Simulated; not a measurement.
Ra IV, 85 electrons, occupied as [Hg] 6p5.

Method: scalar-relativistic Kohn-Sham, PBEsol, spin-polarised, spherical densities, point nucleus; open shells are filled with parallel spins first (spin-orbit coupling, left out, can overturn this in heavy ions); computed with a radial shooting solver on a logarithmic mesh with Libxc functionals.

Energy parts (hartree):
total: -24966.1980
kinetic: 28885.1949
electron-nucleus: -62745.9399
Hartree: 9323.8327
exchange-correlation: -429.2858

Orbitals (lengths in bohr, moments of r in powers of bohr; <r^-3> diverges for s and p1/2; r(max) is where P^2 peaks):
orbital,occ.,eigenvalue (hartree),<r^-3>,r(max),<r>,<1/r>
1s up,1,-3830.554,-,0.008774,0.01455,113.8
1s down,1,-3830.553,-,0.008774,0.01455,113.8
2s up,1,-704.7188,-,0.05163,0.06117,26.77
2s down,1,-704.7181,-,0.05163,0.06117,26.77
2p up,3,-593.7060,39420,0.04364,0.05640,22.83
2p down,3,-593.7050,39420,0.04364,0.05640,22.83
3s up,1,-175.4854,-,0.1459,0.1578,9.892
3s down,1,-175.4846,-,0.1459,0.1578,9.892
3p up,3,-144.3162,9397,0.1476,0.1611,8.771
3p down,3,-144.3154,9397,0.1476,0.1611,8.771
3d up,5,-115.4773,1084,0.1204,0.1463,8.180
3d down,5,-115.4764,1084,0.1204,0.1463,8.180
4s up,1,-43.72455,-,0.3258,0.3439,4.297
4s down,1,-43.72330,-,0.3258,0.3439,4.297
4p up,3,-33.53047,2409,0.3464,0.3688,3.815
4p down,3,-33.52914,2409,0.3464,0.3688,3.815
4d up,5,-22.66755,250.5,0.3503,0.3843,3.443
4d down,5,-22.66608,250.5,0.3503,0.3843,3.443
4f up,7,-10.92373,54.34,0.3078,0.3877,3.087
4f down,7,-10.92216,54.34,0.3078,0.3877,3.087
5s up,1,-9.81350,-,0.6882,0.7311,1.894
5s down,1,-9.81019,-,0.6882,0.7311,1.894
5p up,3,-6.76603,528.9,0.7650,0.8252,1.635
5p down,3,-6.76271,529.0,0.7650,0.8250,1.635
5d up,5,-3.44125,42.51,0.8809,0.9943,1.324
5d down,5,-3.43542,42.63,0.8807,0.9926,1.326
6s up,1,-2.16090,-,1.509,1.646,0.7924
6s down,1,-2.13613,-,1.505,1.642,0.7951
6p up,3,-1.45001,84.13,1.800,1.990,0.6432
6p down,2,-1.42197,84.30,1.797,1.993,0.6431
7s up,0,-0.72589,-,3.354,3.556,0.3598
7s down,0,-0.71451,-,3.375,3.584,0.3561
5f up,0,-0.69201,2.719,1.368,1.882,0.7021
5f down,0,-0.67151,2.766,1.350,1.882,0.7053

The highest occupied level is 6p down at -38.694 eV. The density falls to 0.001 e/bohr^3 at r = 3.72 bohr.

Timing: the calculation behind this took 0.45 s (wall time) on one thread (processor not recorded).
